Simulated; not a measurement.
Relaxation of Cl2F3H3OW (10 atoms, charge 0, multiplicity 1), to a largest force component of 0.03 eV/Å in at most 50 steps.

Method: RKS B3LYP-D4/def2-SVP.

```xyz
10
Properties=species:S:1:pos:R:3:forces:R:3
W 0.232 -0.341 -0.404 0.36 -0.24 0.14
Cl -0.228 -0.478 3.159 1.06 -0.11 -0.26
F 1.771 0.619 -0.854 -0.01 0.00 0.00
H 0.298 0.850 0.786 0.01 0.00 0.00
F -1.511 0.290 -0.238 0.00 0.00 -0.01
Cl -0.835 -2.442 -0.296 -0.01 0.00 0.00
F -0.015 -0.203 -2.248 0.00 0.00 -0.01
O 1.522 -1.288 0.664 -0.32 0.22 -0.36
H 1.261 -2.160 1.003 0.01 0.00 0.01
H 1.023 -0.581 2.700 -1.09 0.13 0.47
```

Where does it end, and by what steps?

The run ended unconverged. The force dipped under the threshold on the way, but the program's further checks kept it going. After 49 steps the energy has fallen by 0.380 eV; Cl6 moved furthest, 2.16 Å.

| step | energy less start (eV) | largest force component (eV/Å) | accepted |
| --- | --- | --- | --- |
| 0 | 0.0000 | 1.092 | yes |
| 2 | -0.0548 | 0.855 | yes |
| 4 | -0.0488 | 0.757 | no |
| 6 | -0.1039 | 0.140 | yes |
| 8 | -0.1101 | 0.099 | yes |
| 10 | -0.1191 | 0.374 | yes |
| 12 | -0.1299 | 0.107 | yes |
| 14 | -0.1472 | 0.296 | yes |
| 16 | -0.1586 | 0.222 | yes |
| 18 | -0.1813 | 0.364 | yes |
| 20 | -0.2007 | 0.452 | yes |
| 22 | -0.2479 | 0.243 | yes |
| 24 | -0.2635 | 0.142 | yes |
| 26 | -0.2678 | 0.229 | yes |
| 28 | -0.2699 | 0.072 | yes |
| 30 | -0.2726 | 0.028 | yes |
| 32 | -0.2743 | 0.154 | yes |
| 34 | -0.2740 | 0.536 | no |
| 36 | -0.2819 | 0.075 | yes |
| 38 | -0.2888 | 0.476 | yes |
| 40 | -0.3102 | 0.142 | yes |
| 42 | -0.3364 | 0.864 | yes |
| 44 | -0.3651 | 0.684 | no |
| 46 | -0.3776 | 0.150 | yes |
| 48 | -0.3787 | 0.119 | yes |
| 49 | -0.3802 | 0.032 | yes |

```xyz
10
Properties=species:S:1:pos:R:3
W 0.201 -0.217 -0.560
Cl 1.093 -1.986 3.449
F 1.454 0.856 -1.450
H 0.026 1.350 0.095
F -1.386 0.241 -1.422
Cl -1.337 -0.873 1.104
F 0.477 -1.350 -2.045
O 1.454 -0.832 0.618
H 1.622 -1.248 1.494
H -0.086 -1.674 2.988
```

Time of the run: 3 min on 4 threads of Arm Neoverse V1, with other jobs on the host, peak memory 0.45 GiB.
